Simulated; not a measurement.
PBE against B3LYP (VWN5) for C2H10Ge2, multiplicity 1. Each level is taken at its own relaxed geometries (where no basis is named, def2-TZVP; DFT functionals carry a dispersion term only where D3 is named).

The structure compared is the lowest at B3LYP (VWN5) among those that both levels reach and that pass the checks made (modes over 15 cm⁻¹, clear bonding, no singlet with degenerate open orbitals and, where defined, T1 under 0.022 for singlets or 0.03 for open shells and <S²> within 0.1 of the pure value). Its geometry at B3LYP (VWN5):

```xyz
14

C     -1.0392     1.6464     0.2353
C     -1.0811    -1.4127    -0.8255
Ge     2.1585    -0.1187     0.2571
Ge    -0.2823    -0.1631     0.4815
H     -0.6324     2.3373     0.9738
H     -0.8065     2.0246    -0.7608
H     -2.1236     1.6135     0.3506
H     -0.8493    -1.0988    -1.8438
H     -0.6977    -2.4222    -0.6766
H     -2.1654    -1.4317    -0.7053
H      2.8024     0.8350     1.2846
H      2.7701    -1.5192     0.4683
H      2.5759     0.3631    -1.1491
H     -0.6296    -0.6536     1.9097
```
Charge 0, spin multiplicity 1.

| quantity | PBE | B3LYP (VWN5) | PBE − B3LYP (VWN5) |
|---|---|---|---|
| [CH3][GeH2][GeH2][CH3] (C2h) above [CH3][GeH]([CH3])[GeH3] (Cs) (kcal/mol) | 0.4 | 0.3 | +0.1 |
| C[CH2][GeH2][GeH3] (C1) above [CH3][GeH]([CH3])[GeH3] (Cs) (kcal/mol) | 8.7 | 8.9 | -0.1 |
| C[CH]([GeH3])[GeH3] (Cs) above [CH3][GeH]([CH3])[GeH3] (Cs) (kcal/mol) | 22.3 | 22.4 | -0.1 |
| [GeH3][CH2][CH2][GeH3] (C2) above [CH3][GeH]([CH3])[GeH3] (Cs) (kcal/mol) | 23.8 | 23.6 | +0.1 |
| [CH3][GeH2][CH2][GeH3] (C1) above [CH3][GeH]([CH3])[GeH3] (Cs) (kcal/mol) | 12.3 | 11.8 | +0.5 |
| mean C–Ge bond (Å) | 1.977 | 1.977 | 0.000 |
| mean C–H bond (Å) | 1.098 | 1.091 | +0.007 |
| mean Ge–Ge bond (Å) | 2.445 | 2.451 | -0.007 |
| mean Ge–H bond (Å) | 1.552 | 1.545 | +0.008 |
| highest mode (cm⁻¹) | 3075 | 3121 | -46 |
| harmonic zero-point energy (kcal/mol) | 63.53 | 65.15 | -1.62 |

Energy differences are electronic, without zero-point terms. The ab initio and DFT runs are restricted. Only some starts were tried; other isomers or loose complexes may lie lower. Modes are matched by rank, not by symmetry. 

B3LYP (VWN5) is itself an approximate functional, so these are differences between two approximations. Differences are taken before rounding.
The multiplicity was held at 1; other spin states were not compared, and one may lie lower.
Bonds are judged by distance (1.2 times the sum of covalent radii, 1.32 for bridging hydrogen, 1.5 where pieces are held stiffly; atoms across a flat four-ring of two O, N, S or halogen bridges, and doubly bridged s-block atoms, are not joined).
